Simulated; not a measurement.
Someone proposes this structure and relaxes it. [AlOCl2]−, start shape: T-shaped, trans Cl/Cl.

```xyz
4

Al    -0.4383     0.0000     0.0000
Cl    -0.4383     0.0000     2.3230
Cl    -0.4383     0.0000    -2.3230
O      1.3149     0.0000     0.0000
```
Charge -1, spin multiplicity 1.

Question: What does the optimisation end at, by B3LYP (VWN5)-D3(BJ)/def2-TZVPD, restricted?

Answer: After 8 energy evaluations the energy has fallen by 70.4 kcal/mol and the intended bonds are there, in a shape that is trigonal planar. The end point (C2v): minimum.

Final distances Al1–Cl2 2.178 Å, Al1–Cl3 2.178 Å, Al1–O4 1.623 Å; angles at Al1 105, 128, 128°.

Bonds are judged by distance (1.2 times the sum of covalent radii, 1.32 for bridging hydrogen, 1.5 where pieces are held stiffly; atoms across a flat four-ring of two O, N, S or halogen bridges, and doubly bridged s-block atoms, are not joined).

The first relaxation and Hessian took very roughly 2.3 core-minutes.
